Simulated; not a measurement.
(1) Predict a relaxed structure of Ti(NMeEt)Cl3 (C3H8Cl3NTi), charge 0, singlet, at PBE0-D4/def2-SVP.

## Answers

(1) 
```xyz
16

Ti    0.438   -0.261   -1.984
N     0.304    0.248   -0.248
C     1.540    0.089    0.485
C    -0.851    0.721    0.496
C    -1.488   -0.355    1.362
H     1.865    1.054    0.914
H     1.439   -0.653    1.296
H     2.345   -0.263   -0.180
H    -0.533    1.580    1.116
H    -1.588    1.105   -0.224
H    -2.350    0.059    1.906
H    -1.844   -1.189    0.739
H    -0.785   -0.758    2.106
Cl    1.054   -2.372   -1.978
Cl    1.990    0.985   -2.920
Cl   -1.533    0.011   -2.886
```
The metal has 4 neighbours: N 1.81 Å, Cl 2.20 Å, Cl 2.20 Å, Cl 2.19 Å. This is one stationary point.

The relaxation made no stability test and no search for a lower SCF solution.

The PBE0-D4/def2-SVP relaxation behind this (16 atoms in its input) took 84 s of wall time on 4 threads of Arm Neoverse V2. The host was shared, and the program was a development build.
